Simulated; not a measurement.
Reactions of C3H6BF, SMILES `BC=C(C)F`.

Calculated with an electronic-structure code (gas phase, PBE0-D4/def2-TZVP geometries, no zero-point term in ΔE). CBS: MP2 limit from def2 TZ/QZ plus the TZ coupled-cluster correction, frozen cores. This one scheme is used for every species. Double bonds are as drawn, so ΔE can hold a change between cis and trans. DFT in def2-TZVPP. B3LYP here is the variant with VWN-RPA as its local correlation; programs differ in this. For Br, Ga outer-core shells are correlated without core-valence functions, which leaves a few kJ/mol of doubt a bond. Scalar relativity is left out up to krypton. Each species was taken in one conformer, which may not be the lowest.

```csv
reaction,B3LYP-D4 (kJ/mol),ωB97M-V (kJ/mol)
`B/C=C(/C)F` + `N[SiH]1CN1` → `BN[SiH]1CN1` + `C=C(C)F`,-100,-101
`B/C=C(/C)F` + `O[SiH2]OBF` → `B[SiH2]OBF` + `C/C(F)=C\O`,257,262
`B/C=C(/C)F` + H₂O → `B/C=C(/O)F` + CH₄,-8,-7
`B/C=C(/C)F` → `FC1BCC1`,62,40
`B/C=C(/C)F` + NH₃ → `B/C=C(/N)F` + CH₄,-29,-25
`B/C=C(/C)F` + `OB[SiH3]` → `BOB[SiH3]` + `C=C(C)F`,-69,-69
`B/C=C(/C)F` + HBr → `C/C(F)=C/Br` + BH₃,107,107
`B/C=C(/C)F` + `[SiH3][GaH][SH]` → `B[S][GaH][SiH3]` + `C=C(C)F`,-43,-44
`B/C=C(/C)F` + H₂O → `B/C=C(\C)O` + H–F,-17,-16
`B/C=C(/C)F` + `C#CS` → `BSC#C` + `C=C(C)F`,-11,-25
```

Q: Give the CCSD(T)/CBS values in the same order. (Estimate.)

A: Computed: -103, 262, 7, 42, -15, -73, 103, -49, -20, -27 kJ/mol.

Largest T1 diagnostic: 0.014, for `OB[SiH3]`.

Wall-clock times of runs on species here (2 to 12 atoms): PBE0-D4/def2-TZVPP single point (24 runs), 0.15 to 11 s each on 2 to 4 threads; PBE0-D4/def2-TZVP vibrational analysis (19 runs), 0.8 s to 5.3 min each on 2 to 4 threads, plus one NVIDIA H100 GPU for one of the runs. They ran on various AMD EPYC, Arm Neoverse and Intel Xeon processors (where recorded). Some hosts and some GPUs were shared, and the program was a development build.
